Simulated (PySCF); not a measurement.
Cl4Sn (SMILES [Cl][Sn]([Cl])([Cl])[Cl]), singlet, geometry from GFN2-xTB (such geometries of metal compounds can be far from the true shape) (all electrons, no relativity).

PySCF was given this input:
```python
from pyscf import gto, scf, dft

mol = gto.Mole()
mol.atom = '''
    Cl   -1.800326   -0.844165   -1.188518
    Sn    0.000000    0.000000   -0.000000
    Cl   -0.316765    2.263579    0.377138
    Cl    1.945281   -0.315132   -1.217759
    Cl    0.171811   -1.104282    2.029139
'''
mol.basis = 'sto-3g'
mol.charge = 0
mol.spin = 0
mol.verbose = 4
mol.build()

mf = dft.RKS(mol)
mf.xc = 'b3lyp5'
mf.grids.atom_grid = (99, 590)
mf.grids.prune = None
mf.kernel()
```

Q: Estimate the dipole moment that B3LYP5/STO-3G (PySCF) returns for this input.

A: 0.00 D

Q: Predict the HOMO energy from B3LYP5/STO-3G.

A: -7.54 eV

Q: Give the nuclear repulsion energy at the level B3LYP5/STO-3G.

A: 1019.2400 Eh

Q: What is the computed number of basis functions (B3LYP5/STO-3G)?

A: 63
